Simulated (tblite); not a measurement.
Compound: C₇H₁₀O₄.
Cartesian coordinates in Å at the GFN2-xTB level; atoms count from 1:
```
atom  x, y, z in Å
C1     1.7631   -0.6428   -0.8283
C2     1.1978   -0.2012    0.5192
C3     1.8581    1.0858    1.0052
C4    -0.3317   -0.0534    0.4787
C5    -0.8737    0.8646   -0.6104
O6    -2.2844    0.9749   -0.4722
C7    -2.9659   -0.1502   -0.2078
O8    -4.1463   -0.1369   -0.0209
C9    -2.1446   -1.4585   -0.1549
O10   -2.6185   -2.5137   -0.4586
O11   -0.8766   -1.3585    0.2622
H12    1.7076    0.1589   -1.5606
H13    1.2196   -1.5073   -1.2002
H14    2.8067   -0.9218   -0.7122
H15    1.3949   -0.9957    1.2459
H16    1.7192    1.8918    0.2889
H17    2.9256    0.9248    1.1278
H18    1.4476    1.3971    1.9626
H19   -0.6861    0.3140    1.4544
H20   -0.6321    0.4643   -1.6017
H21   -0.4893    1.8806   -0.5175
```

Method: GFN2-xTB as coded in tblite; computed harmonic values from a numerical Hessian at the method's own geometry, unscaled. This tight-binding method is rough: wavenumbers can miss measured ones by several per cent, in bad cases by 10 to 20. One conformer, not necessarily the lowest.

Harmonic wavenumbers (cm⁻¹): 52.5, 67.8, 112.2, 169.1, 206.4, 217.0, 254.6, 271.7, 309.5, 319.6, 349.1, 425.7, 460.1, 486.6, 566.7, 615.5, 661.9, 754.8, 760.9, 884.7, 938.8, 949.1, 980.8, 992.8, 1023.1, 1042.8, 1085.0, 1110.1, 1138.3, 1166.4, 1185.4, 1204.4, 1235.5, 1263.5, 1277.6, 1317.1, 1320.8, 1345.9, 1406.8, 1421.6, 1447.2, 1490.0, 1498.5, 1502.0, 1507.2, 1763.2, 1807.3, 2874.9, 2938.5, 2953.1, 3007.4, 3038.2, 3042.1, 3043.2, 3050.6, 3055.7, 3057.6.

A = 2200, B = 747.0, C = 624.6 MHz; mass 158.058 u (most abundant isotopes); point group C1, symmetry number 1.

Task: What is the zero-point energy?

Result: Half the sum of the wavenumbers: 36214 cm⁻¹ = 103.54 kcal/mol.

Task: What is S at 200 K and 1 bar for an ideal gas of classical rigid rotors and harmonic oscillators?

Result: Translation 39.13, rotation 28.94, vibration 19.95: S = 88.0 cal/(mol K).

Task: And Cp and H(200 K) − H(0)?

Result: Cp = 31.16 cal/(mol K), of which vibrations give 23.21 (their classical limit is 57 R = 113.3); H(200 K) − H(0) = 3.85 kcal/mol without the zero-point energy, 2.26 from vibrations.

Task: Blend soft modes into free rotors: weight 1/[1 + (100 cm⁻¹/ν̃)⁴] for the oscillator and the rest for a rotor with moment μB/(μ + B), μ = h/(8π²ν), B = 10⁻⁴⁴ kg m². What vibrational entropy results?

Result: 18.74 cal/(mol K) in place of 19.95, which changes −T·S at 200 K by +0.24 kcal/mol.

Task: What must be added to the electronic energy to get the Gibbs energy at 200 K and 1 bar?

Result: ZPE + [H(200 K) − H(0)] − T·S = 103.54 + 3.85 − 17.60 = 89.79 kcal/mol.

Task: Which modes carry the vibrational entropy at 200 K?

Result: 52.5 cm⁻¹: 3.93; 67.8 cm⁻¹: 3.43; 112.2 cm⁻¹: 2.47; 169.1 cm⁻¹: 1.72; 206.4 cm⁻¹: 1.37; 217.0 cm⁻¹: 1.29 cal/(mol K); the other 51 give 5.74 together.

Task: How do the functions run with temperature in this model?

Result: 
```csv
T (K),S (cal/(mol K)),Cp (cal/(mol K)),H − H(0) (kcal/mol),G − H(0) (kcal/mol),ln q(vib)
100,70.8,19.5,1.30,-5.78,1.60
300,102.7,42.3,7.52,-23.30,7.21
500,129.4,63.0,18.14,-46.56,12.95
800,163.9,83.4,40.39,-90.72,21.27
1000,183.5,92.1,57.99,-125.50,26.47
```

q(vib) and H(0) count from the zero-point level.

Hindered rotation and anharmonicity are outside this model. Other conformers, if any are populated, would add a mixing term that is left out. The structure is chiral; the term R ln 2 for an equal mix with its mirror image is left out.

The GFN2-xTB harmonic vibrations run behind this (21 atoms in its input) took 0.88 s of wall time on one thread of Arm Neoverse V1. The host was shared, so the time is rough.
